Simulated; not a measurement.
All-electron atom: neutral copper in [Ar] 3d10 5s1 (not the ground configuration). Method: scalar-relativistic Kohn-Sham, r2SCAN, spin-polarised, spherical densities, finite nucleus; open shells are filled with parallel spins first; meta-GGA in the generalised Kohn-Sham scheme; Fermi nuclear charge, rms radius 3.8823 fm; computed with a radial shooting solver on a logarithmic mesh with Libxc functionals.

Local quantities along the radius. ELF = 1/(1 + alpha^2) is the electron localisation function; alpha = (tau - tau_W)/tau_unif compares the Pauli kinetic energy density with that of the uniform gas (summed over spins). tau is taken from the large components.

```
   r/bohr * ELF (the largest magnitude, 1, reaches the edge; | marks zero)
  0.00503 |                                                      *
 0.005902 |                                                      *
 0.006871 |                                                      *
 0.007999 |                                                      *
 0.009313 |                                                      *
  0.01084 |                                                      *
  0.01262 |                                                      *
  0.01469 |                                                      *
   0.0171 |                                                      *
  0.01991 |                                                      *
  0.02318 |                                                      *
  0.02699 |                                                     *
  0.03142 |                                                     *
  0.03658 |                                                   *
  0.04258 |                                               *
  0.04957 |                                        *
  0.05771 |                             *
  0.06772 |                   *
  0.07884 |               *
  0.09178 |                *
   0.1068 |                      *
   0.1244 |                                *
   0.1448 |                                       *
   0.1686 |                                           *
   0.1962 |                                           *
   0.2285 |                                       *
    0.266 |                            *
   0.3096 |               *
   0.3605 |          *
   0.4196 |               *
   0.4885 |                            *
   0.5687 |                                     *
   0.6621 |                                         *
   0.7769 |                                         *
   0.9045 |                                      *
    1.053 |                                *
    1.226 |                       *
    1.427 |               *
    1.661 |         *
    1.934 |     *
    2.252 |   *
    2.621 | *
    3.051 |*
    3.552 *
    4.136 *
    4.814 |*
    5.605 |                                           *
    6.525 |                                                      *
    7.596 |                                                      *
    8.914 |                                                      *
    10.38 |                                                      *
    12.08 |                                                      *
    14.06 |                                                      *
    16.37 |                                                      *
    19.06 |                                                      *
```

On this mesh the ELF has minima near r = 0.079, 0.36, 4.1 bohr, which separate the shells, and maxima near 0.20 (0.81), 0.66 (0.76).

Cost: the calculation behind this took 0.34 s on one thread (processor not recorded).
